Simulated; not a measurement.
All-electron atom: No2+ in [Rn] 5f14.

All-electron calculation, scalar-relativistic Kohn-Sham, r2SCAN, spin-unpolarised, spherical densities, finite nucleus; meta-GGA in the generalised Kohn-Sham scheme; Fermi nuclear charge, rms radius 5.9 fm (estimated from 0.836 A^(1/3) + 0.57 fm). Program: a radial shooting solver on a logarithmic mesh with Libxc functionals.

Energy parts (eV):
| part | energy |
|---|---|
| total | -994450.69 |
| kinetic | 1229022.72 |
| electron-nucleus | -2571384.52 |
| Hartree | 363458.37 |
| exchange-correlation | -15547.26 |

Orbitals (lengths in bohr, moments of r in powers of bohr; <r^-3> diverges for s and p1/2; r(90%) holds 90 % of the orbital's charge):
| orbital | occ. | eigenvalue (eV) | <r^-3> | r(90%) | <1/r> |
|---|---|---|---|---|---|
| 1s | 2 | -150110.3 | - | 0.0218 | 149.8 |
| 2s | 2 | -29297.85 | - | 0.0765 | 35.42 |
| 2p | 6 | -23321.72 | 74760 | 0.0770 | 27.63 |
| 3s | 2 | -7657.445 | - | 0.186 | 12.90 |
| 3p | 6 | -6032.038 | 18940 | 0.199 | 10.76 |
| 3d | 10 | -4839.252 | 1884 | 0.188 | 9.830 |
| 4s | 2 | -2079.779 | - | 0.386 | 5.650 |
| 4p | 6 | -1549.996 | 5260 | 0.426 | 4.821 |
| 4d | 10 | -1093.072 | 487.1 | 0.450 | 4.341 |
| 4f | 14 | -637.6852 | 112.6 | 0.451 | 3.995 |
| 5s | 2 | -492.2810 | - | 0.771 | 2.611 |
| 5p | 6 | -322.6066 | 1359 | 0.883 | 2.209 |
| 5d | 10 | -164.4780 | 106.8 | 1.04 | 1.861 |
| 5f | 14 | -20.9583 | 13.26 | 1.68 | 1.288 |
| 6s | 2 | -80.1923 | - | 1.73 | 1.100 |
| 6p | 6 | -41.5365 | 197.1 | 2.24 | 0.8340 |

The highest occupied level is 5f at -20.958 eV. The electron density at the nucleus is 1.636e+07 e/bohr^3 (large components only). For comparison, the ionisation energy in NIST's Atomic Spectra Database is 25.8 eV (semi-empirical). In exact Kohn-Sham theory the highest level is minus the ionisation energy, but local and semilocal functionals leave it too shallow, through self-interaction and a potential that decays too fast; potentials with the right tail come closer.

Beside tabulated values, note that scalar-relativistic runs lack spin-orbit coupling.

The calculation behind this took 0.16 s of wall time on one thread (processor not recorded).
